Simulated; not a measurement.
Reactions of C$_{3}$H$_{9}$BO (`CC(C)BO`).

Gas-phase electronic energies from the program, PBE0-D4/def2-TZVP geometries. CCSD(T)/CBS adds triple-zeta CCSD(T) − MP2 to the extrapolated MP2 energy (def2 sets, frozen cores). This one scheme is used for every species. Functionals use def2-TZVPP. def2 core potentials past Kr. For Hf outer-core shells are correlated without core-valence functions, which leaves a few kJ/mol of doubt a bond. Each species was taken in one conformer, which may not be the lowest.

| reaction | CCSD(T)/CBS(def2) (kJ/mol) |
| --- | --- |
| `CC(C)BO` + `O[SiH2][SiH3]` → `OBO[SiH2][SiH3]` + `CCC` | -147 |
| `CC(C)BO` + `C[O][Hf]([Cl])([N](C)C)[N](C)C` → `CC[O][Hf]([Cl])([N](C)C)[N](C)C` + `CCBO` | -19 |
| `CC(C)BO` + H₂S → `OBS` + `CCC` | ? |
| `CC(C)BO` + `[NH2][AlH][Cl]` → `CC(C)[NH][AlH][Cl]` + `BO` | 59 |
| `CC(C)BO` + `COB(N)F` → `COB(O)C(C)C` + `NBF` | -19 |
| `CC(C)BO` + `CO[SiH2]S` → `CO[SiH2]SC` + `CCBO` | ? |
| `CC(C)BO` + `N[SiH]1SS1` → `OB[SiH]1SS1` + `CC(C)N` | 135 |
| `CC(C)BO` + `NB(F)Cl` → `CC(C)NB(F)Cl` + `BO` | 49 |
| `CC(C)BO` + `FCCl` → `OBC(F)Cl` + `CCC` | -13 |
| `CC(C)BO` + `FC1BN1` → `CN1BC1F` + `CCBO` | ? |

(1) Fill in the missing values. (Best estimate.)

Largest T1 diagnostic: 0.015, for `OB[SiH]1SS1`.

## Answers

(1) Computed: `CC(C)BO` + H₂S → `OBS` + `CCC`: -77.2 kJ/mol; `CC(C)BO` + `CO[SiH2]S` → `CO[SiH2]SC` + `CCBO`: +2.4 kJ/mol; `CC(C)BO` + `FC1BN1` → `CN1BC1F` + `CCBO`: +9.0 kJ/mol.

Wall-clock times of runs on species here: PBE0-D4/def2-TZVP vibrational analysis (20 runs), 2.9 s to 9.2 min each. They ran on 2 to 4 threads of various AMD EPYC, Arm Neoverse and Intel Xeon processors (where recorded), plus one NVIDIA H100 GPU for 2 of the runs. Some shared hosts and GPUs; development build.
